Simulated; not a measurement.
Species: H₃ClSSi, SMILES `S[SiH2]Cl` (charge 0, multiplicity 1).

### Question
Give a relaxed geometry from the program with B3LYP-D3(BJ)/def2-TZVP.

### Answer
This is not unique; one that fits is the end point of this relaxation (other conformers can exist; outside a Z-matrix the atoms follow the SMILES, hydrogens last).
Z-matrix (Å, degrees):
```
Si
H 1 1.4726
H 1 1.4732 2 112.27
Cl 1 2.0660 2 108.66 3 -117.48
S 1 2.1314 2 105.45 3 121.43
H 5 1.3449 1 94.71 2 -172.11
```
